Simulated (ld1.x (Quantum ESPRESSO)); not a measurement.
## Pseudopotential generation for Ni: ultrasoft, LDA (PZ), scalar-relativistic.

Ni (Z = 28), ultrasoft, made with ld1.x (Quantum ESPRESSO) 7.5 (LDA (PZ), scalar-relativistic). Core [Ne] 3s2, reference 3p6 3d9 4s1 4p0. Waves: 4s (bound): rcut 1.80, rcutus 2.30 bohr; 4s channel at 0.45 Ry: rcut 1.80, rcutus 2.30 bohr; 3p (bound): rcut 1.40, rcutus 1.50 bohr; 4p (bound, empty): rcut 1.40, rcutus 1.50 bohr; 3d (bound): rcut 1.05, rcutus 1.25 bohr; 3d channel at 3 Ry: rcut 1.05, rcutus 1.25 bohr; 4f channel at -0.05 Ry: rcut 1.50, rcutus 1.95 bohr. Local part: all-electron potential smoothed inside 1.70 bohr (lloc = -1). Core correction: none. Augmentation charge: built from norm-conserving waves at rcut, not smoothed further.

Q: Does this generation succeed?

A: No. ld1.x (Quantum ESPRESSO) 7.5 stopped with "compute_chi: n is too large": near the origin the numerical χ = (ε − T − V_loc)φ did not join its small-r series within 0.05 bohr.

The calculation behind this lasted 0.17 s of wall time on one thread (processor not recorded).
